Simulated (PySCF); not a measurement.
diethyl sulfide (C₄H₁₀S), singlet, geometry from GFN2-xTB.

Input for PySCF:
```python
from pyscf import gto, scf

mol = gto.M(
    atom='''
C     2.560674   -0.007758   -0.238388
C     1.106354    0.249564   -0.581266
S     0.038049   -0.224781    0.829016
C    -1.553893    0.475589    0.276743
C    -2.192962   -0.315920   -0.848776
H     2.850209    0.567661    0.637580
H     3.196552    0.277998   -1.074003
H     2.716776   -1.061996   -0.022780
H     0.930353    1.308383   -0.777189
H     0.803100   -0.338536   -1.448012
H    -1.375110    1.512437   -0.011201
H    -2.182656    0.457998    1.166380
H    -2.314895   -1.355578   -0.554183
H    -1.582153   -0.278953   -1.748084
H    -3.171995    0.098226   -1.082633
''',
    basis='sto-3g',
    charge=0,
    spin=0,
    verbose=3,
)

mf = scf.RHF(mol)
mf.kernel()
```

Q: Predict the Mulliken (on the basis functions themselves) charges in atom order from HF/STO-3G (PySCF).

A: C1 -0.18, C2 -0.18, S3 0.12, C4 -0.18, C5 -0.18, H6 0.06, H7 0.06, H8 0.06, H9 0.05, H10 0.06, H11 0.06, H12 0.06, H13 0.06, H14 0.06, H15 0.06

Q: Estimate the HOMO energy that HF/STO-3G returns for this input.

A: -6.49 eV

Q: What is the computed HOMO-LUMO gap (HF/STO-3G)?

A: 18.88 eV

Q: Estimate the total energy that HF/STO-3G returns for this input.

A: -548.6375 Eh

Q: What dipole moment does HF/STO-3G give?

A: 0.95 D
